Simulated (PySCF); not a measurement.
C3H12AsIn, triplet, at the geometry of the source list (a higher spin typed on purpose: for a closed-shell molecule this is an excited state) (core potentials on In); BLYP/def2-SV(P) (PySCF).

Input for PySCF:
```python
from pyscf import gto, scf, dft

mol = gto.Mole()
mol.atom = '''
    In    0.068000    0.437600    0.807700
    C     2.292000    0.477000    0.605000
    H     2.705700   -0.512100    0.799900
    H     2.749400    1.187100    1.293100
    H     2.547900    0.772000   -0.412100
    C    -0.950100   -1.258800    1.850500
    H    -1.334800   -1.939600    1.092900
    H    -1.784400   -0.914600    2.461000
    H    -0.252900   -1.803500    2.484700
    C    -1.150000    2.107700   -0.047200
    H    -1.979400    2.379100    0.605600
    H    -1.557300    1.776700   -1.002100
    H    -0.536700    2.990900   -0.219000
    As   -0.147200   -1.128600   -1.993800
    H     0.742300   -2.211500   -2.522500
    H    -0.077700   -0.455700   -3.329700
    H    -1.334800   -1.903600   -2.473800
'''
mol.basis = 'def2-sv(p)'
mol.ecp = {'In': 'def2-sv(p)'}
mol.charge = 0
mol.spin = 2
mol.verbose = 4
mol.build()

mf = dft.UKS(mol)
mf.xc = 'blyp'
mf.kernel()
```

It wrote (shortened):

```
PySCF version 2.14.0

[INPUT] verbose = 4
[INPUT] num. atoms = 17
[INPUT] num. electrons = 84
[INPUT] charge = 0
[INPUT] spin (= nelec alpha-beta = 2S) = 2
[INPUT] symmetry False subgroup None
[INPUT] Mole.unit = angstrom
[INPUT] Symbol           X                Y                Z      unit          X                Y                Z       unit  Magmom
[INPUT]  1 In     0.068000000000   0.437600000000   0.807700000000 AA    0.128501376470   0.826944152110   1.526331790811 Bohr   0.0
[INPUT]  2 C      2.292000000000   0.477000000000   0.605000000000 AA    4.331252277503   0.901399361418   1.143284305362 Bohr   0.0
[INPUT]  3 H      2.705700000000  -0.512100000000   0.799900000000 AA    5.113031975236  -0.967728748390   1.511591927040 Bohr   0.0
[INPUT]  4 H      2.749400000000   1.187100000000   1.293100000000 AA    5.195613006879   2.243293882471   2.443604851675 Bohr   0.0
[INPUT]  5 H      2.547900000000   0.772000000000  -0.412100000000 AA    4.814833192779   1.458868568164  -0.778756135933 Bohr   0.0
[INPUT]  6 C     -0.950100000000  -1.258800000000   1.850500000000 AA   -1.795428790949  -2.378787245602   3.496938193508 Bohr   0.0
[INPUT]  7 H     -1.334800000000  -1.939600000000   1.092900000000 AA   -2.522406431069  -3.665312791206   2.065281681537 Bohr   0.0
[INPUT]  8 H     -1.784400000000  -0.914600000000   2.461000000000 AA   -3.372027296674  -1.728343513527   4.650615992555 Bohr   0.0
[INPUT]  9 H     -0.252900000000  -1.803500000000   2.484700000000 AA   -0.477911736903  -3.408121065653   4.695402501707 Bohr   0.0
[INPUT] 10 C     -1.150000000000   2.107700000000  -0.047200000000 AA   -2.173185043250   3.982975752746  -0.089195073079 Bohr   0.0
[INPUT] 11 H     -1.979400000000   2.379100000000   0.605600000000 AA   -3.740523890964   4.495847422953   1.144418141037 Bohr   0.0
[INPUT] 12 H     -1.557300000000   1.776700000000  -1.002100000000 AA   -2.942870493785   3.357476405515  -1.893694549427 Bohr   0.0
[INPUT] 13 H     -0.536700000000   2.990900000000  -0.219000000000 AA   -1.014216011054   5.651981865962  -0.413850021280 Bohr   0.0
[INPUT] 14 As    -0.147200000000  -1.128600000000  -1.993800000000 AA   -0.278167685536  -2.132744904184  -3.767735947158 Bohr   0.0
[INPUT] 15 H      0.742300000000  -2.211500000000  -2.522500000000 AA    1.402743702265  -4.179129324476  -4.766834149215 Bohr   0.0
[INPUT] 16 H     -0.077700000000  -0.455700000000  -3.329700000000 AA   -0.146831719879  -0.861148194964  -6.292221076964 Bohr   0.0
[INPUT] 17 H     -1.334800000000  -1.903600000000  -2.473800000000 AA   -2.522406431069  -3.597282650722  -4.674804486949 Bohr   0.0

nuclear repulsion = 469.933526808739
number of shells = 64
number of NR pGTOs = 255
number of NR cGTOs = 124
basis = def2-sv(p)
ecp = {'In': 'def2-sv(p)'}

******** <class 'pyscf.dft.uks.UKS'> ********
method = UKS
initial guess = minao
damping factor = 0
level_shift factor = 0
DIIS = <class 'pyscf.scf.diis.CDIIS'>
diis_start_cycle = 1
diis_space = 8
diis_damp = 0
SCF conv_tol = 1e-09
SCF conv_tol_grad = None
SCF max_cycles = 50
direct_scf = True
direct_scf_tol = 1e-13
number electrons alpha = 43  beta = 41
XC library pyscf.dft.libxc version 7.1.2
    S. Lehtola, C. Steigemann, M. J. T. Oliveira, and M. A. L. Marques,  SoftwareX 7, 1–5 (2018)
XC functionals = blyp
    A. D. Becke,  Phys. Rev. A 38, 3098 (1988)
    C. Lee, W. Yang, and R. G. Parr,  Phys. Rev. B 37, 785 (1988)
    B. Miehlich, A. Savin, H. Stoll, and H. Preuss,  Chem. Phys. Lett. 157, 200 (1989)
radial grids:
    Treutler-Ahlrichs [JCP 102, 346 (1995); DOI:10.1063/1.469408] (M4) radial grids

becke partition: Becke, JCP 88, 2547 (1988); DOI:10.1063/1.454033
pruning grids: <function nwchem_prune>
grids dens level: 3
symmetrized grids: False
atomic radii adjust function: <function treutler_atomic_radii_adjust>
small_rho_cutoff = 0
Set gradient conv threshold to 3.16228e-05
tot grids = 202352
init E= -2524.91061669916

cycle= 1 E= -2543.97417753921  delta_E= -19.1  |g|= 2.01  |ddm|=  9.5

cycle= 2 E= -2465.27790484673  delta_E= 78.7  |g|= 6.45  |ddm|= 25.8

cycle= 3 E= -2546.26459884445  delta_E=  -81  |g|= 0.721  |ddm|= 25.4

cycle= 4 E= -2545.81849236104  delta_E= 0.446  |g|= 1.09  |ddm|=  3.8

cycle= 5 E= -2546.61574520831  delta_E= -0.797  |g|= 0.428  |ddm|= 2.85

cycle= 6 E= -2546.66434322899  delta_E= -0.0486  |g|= 0.468  |ddm|= 3.27

cycle= 7 E= -2546.80770758619  delta_E= -0.143  |g|= 0.177  |ddm|= 0.973

cycle= 8 E= -2546.77951832347  delta_E= 0.0282  |g|= 0.271  |ddm|= 1.03

cycle= 9 E= -2546.8084596566  delta_E= -0.0289  |g|= 0.174  |ddm|= 0.874

cycle= 10 E= -2546.81183893849  delta_E= -0.00338  |g|= 0.163  |ddm|= 1.06

cycle= 11 E= -2546.81958625534  delta_E= -0.00775  |g|= 0.134  |ddm|= 0.61

cycle= 12 E= -2546.81534266989  delta_E= 0.00424  |g|= 0.15  |ddm|= 0.866

cycle= 13 E= -2546.81807490677  delta_E= -0.00273  |g|= 0.139  |ddm|= 0.115

cycle= 14 E= -2546.80941932397  delta_E= 0.00866  |g|= 0.171  |ddm|= 0.815

cycle= 15 E= -2546.81653522522  delta_E= -0.00712  |g|= 0.147  |ddm|= 0.276

cycle= 16 E= -2546.81909778822  delta_E= -0.00256  |g|= 0.135  |ddm|= 0.642

cycle= 17 E= -2546.81948983515  delta_E= -0.000392  |g|= 0.134  |ddm|= 0.352

cycle= 18 E= -2546.81712158611  delta_E= 0.00237  |g|= 0.142  |ddm|= 0.896

cycle= 19 E= -2546.81988125302  delta_E= -0.00276  |g|= 0.129  |ddm|= 0.793

cycle= 20 E= -2546.81575278523  delta_E= 0.00413  |g|= 0.149  |ddm|= 0.87

cycle= 21 E= -2546.81141122517  delta_E= 0.00434  |g|= 0.165  |ddm|= 0.252

cycle= 22 E= -2546.81567010698  delta_E= -0.00426  |g|= 0.148  |ddm|= 0.0842

cycle= 23 E= -2546.81717904086  delta_E= -0.00151  |g|= 0.145  |ddm|= 0.894

cycle= 24 E= -2546.81810186782  delta_E= -0.000923  |g|= 0.141  |ddm|= 0.132

cycle= 25 E= -2546.81824407796  delta_E= -0.000142  |g|= 0.14  |ddm|= 0.145

cycle= 26 E= -2546.81610584377  delta_E= 0.00214  |g|= 0.149  |ddm|= 0.129

cycle= 27 E= -2546.81924618519  delta_E= -0.00314  |g|= 0.136  |ddm|= 0.0789

cycle= 28 E= -2546.81133148772  delta_E= 0.00791  |g|= 0.168  |ddm|= 0.611

cycle= 29 E= -2546.81455927114  delta_E= -0.00323  |g|= 0.153  |ddm|= 0.464

cycle= 30 E= -2546.8129916456  delta_E= 0.00157  |g|= 0.158  |ddm|= 0.205

cycle= 31 E= -2546.80509598073  delta_E= 0.0079  |g|= 0.184  |ddm|= 0.171

cycle= 32 E= -2546.8011833601  delta_E= 0.00391  |g|= 0.195  |ddm|= 0.0451

cycle= 33 E= -2546.81826328749  delta_E= -0.0171  |g|= 0.138  |ddm|= 0.602

cycle= 34 E= -2546.81408798429  delta_E= 0.00418  |g|= 0.156  |ddm|= 0.847

cycle= 35 E= -2546.81460222522  delta_E= -0.000514  |g|= 0.154  |ddm|= 0.0365

cycle= 36 E= -2546.81231947375  delta_E= 0.00228  |g|= 0.163  |ddm|= 0.117

cycle= 37 E= -2546.81235974436  delta_E= -4.03e-05  |g|= 0.163  |ddm|= 0.0165

cycle= 38 E= -2546.80702472483  delta_E= 0.00534  |g|= 0.18  |ddm|= 0.214

cycle= 39 E= -2546.81653313367  delta_E= -0.00951  |g|= 0.145  |ddm|= 0.607

cycle= 40 E= -2546.82108546011  delta_E= -0.00455  |g|= 0.126  |ddm|= 0.853

cycle= 41 E= -2546.82046289892  delta_E= 0.000623  |g|= 0.129  |ddm|= 0.0622

cycle= 42 E= -2546.80996288484  delta_E= 0.0105  |g|= 0.172  |ddm|= 0.752

cycle= 43 E= -2546.80512354989  delta_E= 0.00484  |g|= 0.184  |ddm|= 0.421

cycle= 44 E= -2546.80397128665  delta_E= 0.00115  |g|= 0.187  |ddm|= 0.0176

cycle= 45 E= -2546.81645368718  delta_E= -0.0125  |g|= 0.144  |ddm|= 0.275

cycle= 46 E= -2546.81564188116  delta_E= 0.000812  |g|= 0.15  |ddm|= 0.915

cycle= 47 E= -2546.81152958259  delta_E= 0.00411  |g|= 0.166  |ddm|= 0.0698

cycle= 48 E= -2546.77525309084  delta_E= 0.0363  |g|= 0.26  |ddm|= 1.07

cycle= 49 E= -2546.81496159504  delta_E= -0.0397  |g|= 0.156  |ddm|= 0.815

cycle= 50 E= -2546.81800711292  delta_E= -0.00305  |g|= 0.139  |ddm|= 0.65
SCF not converged.
SCF energy = -2546.81800711292 after 50 cycles  <S^2> = 2.0031022  2S+1 = 3.0020674
```

Convergence was not reached.
